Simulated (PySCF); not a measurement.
# An excited-state table with gaps

Species: Ga(NH3)Me3, C₃H₁₂GaN.
SMILES: `[CH3][Ga]([CH3])([CH3])<-[NH3]`

The calculation used TDDFT wB97X-D/def2-SVPD, vertical, gas phase, core orbitals frozen in the response (PySCF). Geometry: PBE0-D3(BJ)/def2-SVP; no solvent, vibrations or thermal averaging. The wB97X-D/def2-SVPD calculation is non-relativistic and has no spin–orbit coupling, an omission that weighs most on gallium.

Orbital energies (eV): HOMO-3 -11.92, HOMO-2 -10.71, HOMO-1 -8.62, HOMO -8.61, LUMO 1.21, LUMO+1 2.53, LUMO+2 2.88.

Lowest singlets, with some entries withheld (?). Orbitals of the list HOMO-3 to LUMO+2 that lie within 0.01 eV of each other are written together with a slash and their weights summed (≥ marks a lower bound); for degenerate orbitals outside that list single weights are arbitrary.

| state | ν̃ (cm⁻¹) | f | main configurations (H = HOMO, L = LUMO) |
| --- | --- | --- | --- |
| S1 | 49750 | 0.035 | H-1/H→L (≥94%) |
| S2 | ? | ? | ? |
| S3 | 57010 | 0.055 | H-1/H→L+1 (≥87%) |
| S4 | 57080 | 0.057 | H-1/H→L+1 (≥87%) |
| S5 | 60390 | 0.038 | H-2→L (32%), H-1/H→L+3 (≥28%), H-1/H→L+2 (≥26%) |
| S6 | 61670 | 0.0003 | H-1/H→L+2 (≥48%), H-1/H→L+3 (≥40%) |
| S7 | 62570 | 0.0046 | H-1/H→L+2 (≥44%), H-1/H→L+3 (≥43%) |
| S8 | 62580 | 0.0045 | H-1/H→L+3 (≥47%), H-1/H→L+2 (≥39%) |
| S9 | ? | ? | ? |
| S10 | 67790 | 0.095 | H-1/H→L+5 (≥21%), H-1/H→L+6 (≥19%), H-1/H→L+4 (≥16%) |
| S11 | 67860 | 0.096 | H-1/H→L+4 (≥20%), H-1/H→L+6 (≥18%), H-1/H→L+5 (≥15%) |
| S12 | 68340 | 0.0011 | H-1/H→L+4 (≥45%), H-1/H→L+5 (≥19%) |
| S13 | 68380 | 0.044 | H-1/H→L+5 (≥39%), H-1/H→L+4 (≥21%) |
| S14 | 68600 | 0.018 | H-1/H→L+6 (≥58%), H-1/H→L+5 (≥17%) |
| S15 | 68670 | 0.016 | H-1/H→L+6 (≥62%), H-1/H→L+4 (≥12%) |

(1) Fill in the withheld entries.

(2) What is the mean static polarisability from the same response equations?

(3) How far apart are S7 and S10, in eV and cm⁻¹?

(4) Where do the lowest triplets lie (Tamm–Dancoff)?

## Answers

(1) 
- S2: ν̃ = 49830 cm⁻¹; f = 0.037; H-1/H→L (≥94%)
- S9: ν̃ = 64990 cm⁻¹; f = 0.092; H-2→L (55%), H-1/H→L+2 (≥12%), H-1/H→L+3 (≥11%)

(2) 79.9 au (11.84 Å³), with principal values 74.6, 82.4 and 82.6 au.

(3) 8.404 − 7.758 = 0.646 eV, or about 5210 cm⁻¹.

(4) T1 6.08 eV, H-1/H→L (≥91%); T2 6.09 eV, H-1/H→L (≥91%); T3 6.88 eV, H-1/H→L+1 (≥80%), H-1/H→L+9 (≥9%); T4 6.88 eV, H-1/H→L+1 (≥80%), H-1/H→L+9 (≥9%). E(S1) − E(T1) = +0.09 eV.

The TDDFT wB97X-D/def2-SVPD run behind this (17 atoms in its input) took 55 s of wall time on one thread of Arm Neoverse V1, with a peak memory of 0.98 GiB. The host was shared with other jobs, which can slow a run.
